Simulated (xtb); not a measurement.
C₅H₅In (SMILES [In+].c1cc[cH-]c1), singlet, geometry from GFN2-xTB (such geometries of metal compounds can be far from the true shape).

Input for xtb:
```
$ xtb mol.xyz --gfn 0 --json

# file mol.xyz
11

In     0.67888364     0.06652861    -0.69612071
C     -0.46143151    -1.12339563     1.33101063
C     -1.46846475    -0.97907176     0.36270627
C     -1.74447993     0.39106146     0.22447001
C     -0.90803345     1.09352650     1.10733967
C     -0.11506591     0.15754054     1.79121939
H     -0.10797184    -2.05865723     1.74028790
H     -2.02090592    -1.78450338    -0.09907782
H     -2.54521715     0.81816594    -0.36166782
H     -0.95632523     2.15255020     1.31540836
H      0.54997521     0.37457570     2.61448844
```

Problem. What does this run give for the partial charges in atom order, HOMO-LUMO gap, total energy?

Solution. 
```json
{
 "partial_charges_in_atom_order": "In1 0.25, C2 -0.10, C3 -0.10, C4 -0.10, C5 -0.10, C6 -0.10, H7 0.05, H8 0.05, H9 0.05, H10 0.05, H11 0.05",
 "HOMO-LUMO gap": "5.41 eV",
 "total_energy": "-14.5952 Eh"
}
```
